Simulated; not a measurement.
## Ligand exchange: Cd(CH3)Br + Sn(CH3)(SH) → Cd(CH3)(SH) + Sn(CH3)Br

Species: Cd(CH3)Br, singlet; Sn(CH3)(SH), singlet; Cd(CH3)(SH), singlet; Sn(CH3)Br, singlet. The partners trade Br for SH: Cd–Br and Sn–SH bonds give way to Cd–SH and Sn–Br.

Shapes, held fixed at every level: PBE0-D4/def2-TZVP. Flexible molecules stand in one conformer, not always the lowest. Programs: an electronic-structure code. Electronic energies: no zero-point or thermal term.

(1) Estimate ΔE of this reaction.

Answers

(1) The highest level, CCSD(T)/def2-TZVPP, gives ΔE = +17.6 kJ/mol; the levels span +15.0 to +20.7. The column of differences is taken from that level and isn't an error. No measured value is set beside it here. For atoms past krypton def2 sets carry core potentials with scalar relativity. Relativity is left out for Br. Outer-core shells of Br, Cd, Sn are correlated, in sets that cover them unevenly. Core time is wall time times threads, on shared x86 and Arm servers, and rough.

| level | kind | ΔE (kJ/mol) | less CCSD(T)/def2-TZVPP | core time (sum over the molecules) |
| --- | --- | --- | --- | --- |
| HF/def2-TZVPP | Hartree–Fock | +20.7 | +3.1 | – |
| SPW92/def2-TZVPP | LDA | +15.0 | -2.6 | 7.6 s |
| BHLYP-D4/def2-TZVPP | global hybrid | +17.3 | -0.3 | 18 s |
| r2SCAN0-D4/def2-TZVPP | global hybrid | +17.4 | -0.2 | 26 s |
| wB97M-V/def2-TZVPP | range-separated hybrid | +15.8 | -1.8 | 60 s |
| wB97X-V/def2-TZVPP | range-separated hybrid | +15.7 | -1.9 | 50 s |
| CCSD(T)/def2-TZVPP | coupled cluster or CI | +17.6 | 0.0 | 6.9 min |

Run times: 27 timed runs behind this (inputs of 6 to 7 atoms) took 0.55 s to 1.9 min of wall time each (median 4.4 s), on 2 threads (processor not recorded). For example: BHLYP-D4/def2-TZVPP single point (4 runs), 1.3 to 4.3 s each; wB97X-V/def2-TZVPP single point (4 runs), 3.3 to 14 s each; wB97M-V/def2-TZVPP single point (4 runs), 4.4 to 14 s each; PBE0-D4/def2-TZVP vibrational analysis (3 runs), 34 to 57 s each. This isn't a like-for-like benchmark. The program was a development build.
